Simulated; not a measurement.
Values are calculated unless marked as measured or tabulated.
All-electron atom: U4+ in [Rn] 5f(5/2: 1, 7/2: 0) 7p(1/2: 1, 3/2: 0) (not the ground configuration).

Level of theory: Dirac Kohn-Sham, relativistic LDA (MacDonald-Vosko exchange, VWN5 correlation), spin-unpolarised, spherical densities, finite nucleus; Fermi nuclear charge, rms radius 5.8571 fm (a radial shooting solver on a logarithmic mesh with Libxc functionals).

Energy parts (hartree):
part                       energy
total                 -27980.2504
kinetic                34048.9750
electron-nucleus      -71934.6930
Hartree                10299.7418
exchange-correlation    -394.2742

Orbitals (lengths in bohr, moments of r in powers of bohr; r(90%) holds 90 % of the orbital's charge):
orbital  occ.  eigenvalue (hartree)  r(90%)      <r>       <r^4>  small-component weight
1s1/2       2             -4218.329  0.0254  0.01373   2.001e-07                1.26e-01
2s1/2       2             -790.0867  0.0899  0.05683  0.00002712                2.98e-02
2p1/2       2             -763.0420  0.0778  0.04600  0.00001548                2.99e-02
2p3/2       4             -624.6334  0.0913  0.05616  0.00002904                2.54e-02
3s1/2       2             -200.9296   0.218   0.1478   0.0009621                1.02e-02
3p1/2       2             -188.4143   0.210   0.1388   0.0008137                1.02e-02
3p3/2       4             -156.4838   0.235   0.1571    0.001287                8.85e-03
3d3/2       4             -136.3215   0.210   0.1353   0.0008125                8.75e-03
3d5/2       6             -129.7970   0.217   0.1407   0.0009272                8.41e-03
4s1/2       2             -52.47772   0.460   0.3213     0.01953                3.72e-03
4p1/2       2             -46.79462   0.463   0.3193     0.01983                3.62e-03
4p3/2       4             -38.45223   0.514   0.3558     0.03015                3.09e-03
4d3/2       4             -29.29287   0.522   0.3522     0.03155                2.89e-03
4d5/2       6             -27.74823   0.537   0.3631     0.03545                2.76e-03
4f5/2       6             -15.65489   0.546   0.3520     0.03771                2.43e-03
4f7/2       8             -15.25044   0.554   0.3574     0.03990                2.38e-03
5s1/2       2             -13.01985   0.944   0.6686      0.3501                1.20e-03
5p1/2       2             -10.79636   0.989   0.6947      0.4189                1.11e-03
5p3/2       4              -8.79864    1.10   0.7727      0.6399                9.32e-04
5d3/2       4              -5.50876    1.25   0.8615       1.062                7.45e-04
5d5/2       6              -5.20698    1.29   0.8885       1.201                7.06e-04
6s1/2       2              -3.30364    2.01    1.427       7.196                3.19e-04
6p1/2       2              -2.61511    2.22    1.562       10.57                2.67e-04
6p3/2       4              -2.22833    2.47    1.745       16.38                2.18e-04
5f5/2       1              -1.73738    1.95    1.260       6.248                3.62e-04
5f7/2       0              -1.69814    1.99    1.282       6.707                3.51e-04
7p1/2       1              -1.01313    4.61    3.307       199.7                7.28e-05
7p3/2       0              -0.92018    5.00    3.597       277.5                6.40e-05

The highest occupied level is 7p1/2 at -27.569 eV. The configuration is held as typed, so some empty levels lie below it. Summed over all electrons, <r^2> = 56.09 bohr^2, which gives a Langevin (diamagnetic) susceptibility term of -44.4 x 10^-6 cm^3/mol. The electron density at the nucleus is 6.027e+06 e/bohr^3. The density falls to 0.001 e/bohr^3 at r = 4.28 bohr.

Cost: the run behind this took 0.21 s of wall time on one thread (processor not recorded).
